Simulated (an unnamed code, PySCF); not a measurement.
Gas-phase reaction 2 R1 → P1, each structure at its B3LYP-D3(BJ)/def2-TZVP stationary point, reached from a drawn start (curvature not checked).
R1, Cl2Ni (SMILES [Cl][Ni][Cl]) (charge 0, multiplicity 3):
```xyz
3

Ni     0.00004     0.00003    -0.00067
Cl     2.07507    -0.00367     0.00855
Cl    -2.07501     0.00364    -0.00787
```
P1, Cl4Ni2 (SMILES [Cl][Ni]1<-[Cl][Ni]([Cl])<-[Cl]1) (charge 0, multiplicity 5):
```xyz
6

Ni     1.58212     0.00227    -0.27506
Ni    -1.58307    -0.00564    -0.26882
Cl    -0.00493     1.64097    -0.33825
Cl     0.00366    -1.64503    -0.31794
Cl     3.49371     0.01414     0.59340
Cl    -3.49148    -0.00662     0.60668
```

P less R. No zero-point or thermal terms; open shells are unrestricted; no spin–orbit coupling. One arrangement of each flexible species, with no search for the lowest. The spin states of the d-block species are the ones drawn and need not be the lowest.

Frozen-core correlation throughout.

Run with the unnamed code with Gaussian orbitals; PySCF for the D3/D4 terms. All values are computed, each at the level named.

Q: Predict the reaction energy from BHLYP-D3(BJ)/def2-TZVPP.

A: -153 kJ/mol

Q: Estimate the reaction energy that MP2/def2-TZVPP returns for this input.

A: -150 kJ/mol

Q: What reaction energy does CCSD/def2-SVP give?

A: -183 kJ/mol
